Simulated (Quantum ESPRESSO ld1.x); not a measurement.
Values are calculated unless marked as measured or tabulated.
Task: All-electron atom: Np II in [Rn] 5f3 7s2 7p1 (not the ground configuration). Code: ld1.x of Quantum ESPRESSO 7.5. Model: Dirac Kohn-Sham, PW91, spin-unpolarised, spherical densities, point nucleus; open shells are shared between the two j in proportion to 2j + 1. Some entries of the table are withheld. Estimate them.

orbital      occ.  eigenvalue (hartree)  r(max) (bohr)
1s1/2           2              -4371.79       0.007950
2s1/2           2              -820.286        0.04771
2p1/2           2              -791.050            (1)
2p3/2           4              -642.473            (2)
3s1/2           2              -208.251         0.1348
3p1/2           2              -195.009         0.1247
3p3/2           4              -160.675         0.1427
3d3/2           4              -139.884         0.1096
3d5/2           6              -132.965         0.1144
4s1/2           2              -53.8624            (3)
4p1/2           2              -47.8864         0.2957
4p3/2           4              -38.8844         0.3305
4d3/2           4              -29.4218         0.3181
4d5/2           6              -27.7731         0.3280
4f5/2           6              -15.3325         0.2783
4f7/2           8              -14.8988         0.2827
5s1/2           2              -12.4955         0.6213
5p1/2           2              -10.1580            (4)
5p3/2           4              -7.99355            (5)
5d3/2           4              -4.57740         0.7656
5d5/2           6              -4.25404         0.7889
6s1/2           2              -2.32616          1.310
6p1/2           2              -1.62772          1.422
6p3/2           4              -1.24666          1.605
5f5/2     1.28571              -0.68154         0.9966
5f7/2     1.71429              -0.64200          1.015
7s1/2           2              -0.44601          3.088
7p1/2    0.333333              -0.29929          3.634
7p3/2    0.666667              -0.24995          4.095

Result: 
(1) 2p1/2 r(max) (bohr): 0.03396
(2) 2p3/2 r(max) (bohr): 0.04303
(3) 4s1/2 r(max) (bohr): 0.2998
(4) 5p1/2 r(max) (bohr): 0.6388
(5) 5p3/2 r(max) (bohr): 0.7106

Timing: the calculation behind this needed 0.96 s on one thread (processor not recorded).
